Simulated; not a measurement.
Species: Ra IV. Configuration: [Xe] 4f14 5d9 6s2 6p5 5f1 (not the ground configuration). All-electron calculation, scalar-relativistic Kohn-Sham, BLYP, spin-polarised, spherical densities, point nucleus; open shells are filled with parallel spins first (spin-orbit coupling, left out, can overturn this in heavy ions). Program: a radial shooting solver on a logarithmic mesh with Libxc functionals.

Normalised radial functions P(r) = r R(r), r in bohr:

```
   r/bohr * 5d down, o 6s up, + 5f down (the largest magnitude, 1.15, reaches the edge; | marks zero, & curves that meet)
  0.00161                             & o
   0.0025                             & o
 0.003913                             &  o
 0.006124                             &  o
 0.009509                             & o
  0.01488                             +&
  0.02311                           o +*
  0.03617                         o   +   *
  0.05661                           o |+     *
   0.0879                             | + o     *
   0.1376                             |    &*
   0.2153                    *  o     |       +
   0.3344               *        o    |      +
   0.5233                           + |       *  o
   0.8126                +            |  o                       *
    1.272         o +                 |                  *
    1.991            o +              |    *
    3.091                     +   o   *
    4.838                           + &
```

5d down: eigenvalue -96.702 eV, 2 radial nodes at r = 0.166, 0.460 bohr, <r> = 0.983 bohr, 90 % of the charge inside 1.44 bohr. 6s up: eigenvalue -60.773 eV, 5 radial nodes at r = 0.0166, 0.0677, 0.174, 0.386, 0.853 bohr, <r> = 1.62 bohr, 90 % of the charge inside 2.30 bohr. 5f down (empty): eigenvalue -19.468 eV, 1 radial node at r = 0.486 bohr, <r> = 1.80 bohr, 90 % of the charge inside 2.94 bohr.

Timing: the run behind this took 0.39 s on one thread (processor not recorded).
